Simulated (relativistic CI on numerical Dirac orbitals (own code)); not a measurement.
# Mc⁵³⁺: computed level list

Computed by Dirac-Coulomb-Breit CI, KLI orbitals optimised for each configuration, model QED (radiative potential, 1s self-energy scaled to tabulated hydrogen-like ionisation energies up to Z = 110 and extrapolated), unscaled Slater integrals (own radial code, finite nucleus).

CI space (outside the closed core [Kr]): 4d¹⁰4f¹⁴5s², 4d¹⁰4f¹⁴5s5p, 4d¹⁰4f¹⁴5s5d, 4d¹⁰4f¹⁴5s5f, 4d¹⁰4f¹⁴5s5g, 4d¹⁰4f¹³5s²5p, 4d¹⁰4f¹⁴5p5d, 4d¹⁰4f¹⁴5s6s, 4d¹⁰4f¹³5s²5d, 4d¹⁰4f¹⁴5p5g, 4d¹⁰4f¹⁴5d5f, 4d¹⁰4f¹⁴5s6p, 4d¹⁰4f¹³5s²5f, 4d⁹4f¹⁴5s²5p, 4d¹⁰4f¹⁴5s6d, 4d¹⁰4f¹³5s²6s, 4d¹⁰4f¹⁴5p², 4d¹⁰4f¹³5p³, 4d¹⁰4f¹⁴5d², 4d¹⁰4f¹³5p5d², 4d¹⁰4f¹⁴5f², 4d¹⁰4f¹³5p5f², 4d¹⁰4f¹⁴5p5f, 4d¹⁰4f¹³5p²5f, 4d¹⁰4f¹⁴5g², 4d¹⁰4f¹³5p5g², 4d¹⁰4f¹⁴5d5g, 4d¹⁰4f¹³5p5d5g. Double excitations out of closed p, d and f shells are left out; levels of such configurations are missing from the list, as are those of other unlisted configurations, and high levels can miss mixing partners. These lack a partner that the ground configuration has and come out too high: 4d¹⁰4f¹³5s²5d, 4d⁹4f¹⁴5s²5p, 4d¹⁰4f¹³5s²6s, 4d¹⁰4f¹³5s²5f.

```tsv
No.	Configuration	Term	J	E (Ry)	%	Landé g	Lifetime (s)
1	4d¹⁰4f¹⁴5s²	¹S	0	0.0000	100		
2	4d¹⁰4f¹⁴5s5p	³P°	0	7.9226	100		
3	4d¹⁰4f¹⁴5s5p	³P°	1	8.5476	70	1.338	2.10e-11
4	4d¹⁰4f¹⁴5p²	³P	0	17.7670	67		4.29e-12
5	4d¹⁰4f¹⁴5s5p	³P°	2	32.5289	100	1.494	3.86e-09
6	4d¹⁰4f¹⁴5s5p	¹P°	1	33.5642	69	1.148	1.39e-13
7	4d¹⁰4f¹³5s²5p	³D	3	38.4145	55	1.195	6.22e-07
8	4d¹⁰4f¹³5s²5p	³G	4	38.4656	42	1.072	8.48e-04
9	4d¹⁰4f¹³5s²5p	³G	3	41.6014	74	0.813	1.14e-06
10	4d¹⁰4f¹⁴5p²	³P	1	41.7435	100	1.496	1.83e-13
11	4d¹⁰4f¹³5s²5p	³F	2	41.7605	42	0.889	1.21e-11
12	4d¹⁰4f¹⁴5p²	¹D	2	41.8783	63	1.150	2.71e-13
13	4d¹⁰4f¹⁴5s5d	³D	1	46.1656	100	0.494	1.25e-13
14	4d¹⁰4f¹⁴5s5d	³D	2	46.4624	68	1.110	1.09e-13
15	4d¹⁰4f¹⁴5s5d	³D	3	50.2180	100	1.328	8.10e-13
16	4d¹⁰4f¹⁴5s5d	¹D	2	50.7113	67	1.051	6.73e-13
17	4d¹⁰4f¹⁴5p5d	³F°	2	54.6447	75	0.757	6.17e-12
18	4d¹⁰4f¹⁴5p5d	³D°	1	55.7430	51	0.826	9.67e-14
19	4d¹⁰4f¹⁴5p5d	³P°	2	59.2954	48	1.283	7.57e-13
20	4d¹⁰4f¹⁴5p5d	³F°	3	59.3431	48	1.106	9.25e-13
21	4d¹⁰4f¹³5s²5p	³G	5	63.0341	100	1.191	3.87e-09
22	4d¹⁰4f¹³5s²5p	¹D	2	63.1002	55	1.046	5.53e-10
23	4d¹⁰4f¹³5s²5p	¹F	3	63.2303	43	1.132	2.61e-09
24	4d¹⁰4f¹³5s²5p	³F	4	63.3790	71	1.172	3.75e-09
25	4d¹⁰4f¹³5s²5p	³D	1	66.1057	100	0.485	1.21e-09
26	4d¹⁰4f¹³5s²5p	³G	4	66.3088	53	1.027	3.85e-09
27	4d¹⁰4f¹⁴5p²	³P	2	66.3418	65	1.323	9.53e-14
28	4d¹⁰4f¹³5s²5p	³F	2	66.4293	53	0.872	8.67e-10
29	4d¹⁰4f¹⁴5s5f	³F°	2	66.5085	100	0.662	4.91e-13
30	4d¹⁰4f¹³5s²5p	³F	3	66.5526	49	0.986	3.68e-09
```

Energies count from the lowest computed level; ° marks odd parity; lifetimes are radiative, by E1, M1, E2, M2, E3 decay to levels of this space only; some are left blank where a channel outside the calculation adds to the decay or the decay crosses a small, uncertain gap.

The mean weight of the leading LS term, summed over parents, in these 30 levels is 71 %, and that of the leading jj configuration (from the same eigenvectors) 99 %, so jj coupling describes them better and the LS labels are nominal.

At this charge energies of transitions that change n are usually good to better than 1 %, and those within a shell (Δn = 0) to a few per cent.

LS names give the leading component of a level, which can be under half, so a name can repeat, a term be missing and a line seem to break the LS rules.

The run behind this needed 12 s (wall time) on one thread of Arm Neoverse N1. The host was shared, so the time is rough.
